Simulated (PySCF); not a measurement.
Isomers of [C6H9S]- (charge -1), one GFN2-xTB conformer each. Single-point energies are computed at PBE0/pcSseg-1 (PySCF, gas phase, no added dispersion term), electronic only.

```tsv
SMILES	GFN2-xTB relative energy (kcal/mol)
C=C(C)[C@@H]1C[C@@H]1[S-]	0.0
[S-]C1(C2CC2)CC1	3.3
C=CCC1([S-])CC1	7.8
```

Conformers: `[CH2:1]=[C:2]([CH3:3])[C@@H:4]1[CH2:5][C@@H:6]1[S-:7]` (charge -1) with C1–C2–C4–C5 -151°; `[S-:1][C:2]1([CH:3]2[CH2:4][CH2:5]2)[CH2:6][CH2:7]1` (charge -1) with S1–C2–C3–C4 173°; `[CH2:1]=[CH:2][CH2:3][C:4]1([S-:5])[CH2:6][CH2:7]1` (charge -1) with C1–C2–C3–C4 -123°, C2–C3–C4–S5 -71°.

Q: What does PBE0/pcSseg-1 give for the same structures?

A: 
| SMILES | PBE0/pcSseg-1 E (Eh) | PBE0/pcSseg-1 (kcal/mol) | GFN2-xTB (kcal/mol) | point group |
| --- | --- | --- | --- | --- |
| C=C(C)[C@@H]1C[C@@H]1[S-] | -631.75287 | 0.0 | 0.0 | C1 |
| C=CCC1([S-])CC1 | -631.74947 | 2.1 | 7.8 | C1 |
| [S-]C1(C2CC2)CC1 | -631.74061 | 7.7 | 3.3 | C1 |

Both levels put the same isomer lowest; measured from each level's own lowest isomer, the values differ by up to 5.7 kcal/mol (C=CCC1([S-])CC1: 7.8 against 2.1). Neighbours under 5.0 kcal/mol apart (C=C(C)[C@@H]1C[C@@H]1[S-] and C=CCC1([S-])CC1) can change places with a better method, another conformer or zero-point energy.

Q: As an exercise, what shares would exp(−E/RT) give at 1000 K from these electronic energies alone (no entropy, no degeneracies)?

A: RT = 1.987 kcal/mol: C=C(C)[C@@H]1C[C@@H]1[S-] 73.4 %, C=CCC1([S-])CC1 25.1 %, [S-]C1(C2CC2)CC1 1.5 %.

Timing: 3 timed runs behind this (PBE0/pcSseg-1 NMR shielding; inputs of 16 atoms) took 23 to 75 s of wall time each, on one thread of AMD EPYC or Arm Neoverse V1 (where recorded). Some hosts were shared with other jobs.
